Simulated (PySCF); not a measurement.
## [Yb(NC)3]− at several levels of theory

Computed with PySCF 2.14.0 (density fitting, no spin-orbit coupling) at the geometry relaxed with PBE0:

```xyz
7
[Yb(NC)3]− (singlet in the valence; each metal's 4f electrons, 14 of them, lie in its core potential, out of spins and levels)
Yb    0.0000    0.0000    0.0000
N     2.3860    0.0000    0.0000
C     3.5656    0.0000    0.0000
N    -1.1930    2.0663    0.0000
C    -1.7828    3.0879    0.0000
N    -1.1930   -2.0663    0.0000
C    -1.7828   -3.0879    0.0000
```

| level | basis | state | HOMO (eV) | gap (eV) | charge on Yb1 (e) | population of f-type functions on Yb1 (polarisation alone where 4f lies in the core) | dipole about the centre of mass (D) | largest force component (eV/Å) |
| --- | --- | --- | --- | --- | --- | --- | --- | --- |
| PBE0 | Yb lcecp-0-SVP with ECP60, N def2-SVP, C def2-SVP | singlet | – | – | 0.85 | 0.01 | 0.00 | 0.01 |
| M06-L | the same | singlet | – | – | 0.96 | 0.01 | 0.00 | 0.47 |
| PBE0 | Yb lcecp-0-TZVP with ECP60, N def2-TZVP, C def2-TZVP | singlet | – | – | 1.33 | 0.02 | 0.00 | 0.99 |

In the lcecp rows the 4f levels are missing from HOMO and gap, and the state counts the valence alone.

Charges are Mulliken's, which hang on the basis. The relaxation used the grid (50, 194), these runs (75, 302) or, all-electron (x2c bases, spin-free X2C Hamiltonian), (99, 590).

Task: What does BLYP with Yb lcecp-0-SVP with ECP60, N def2-SVP, C def2-SVP give here?

Result: state singlet, charge on Yb1 (e) 0.60, population of f-type functions on Yb1 (polarisation alone where 4f lies in the core) 0.01, dipole about the centre of mass (D) 0.00, largest force component (eV/Å) 1.35. Time: 8.7 s on 2 threads of Intel(R) Xeon(R) Platinum 8488C (Sapphire Rapids), on a shared host, from an already converged density.

An lcecp potential fixes the number of 4f electrons, so in runs with it no electron can move into or out of that shell.
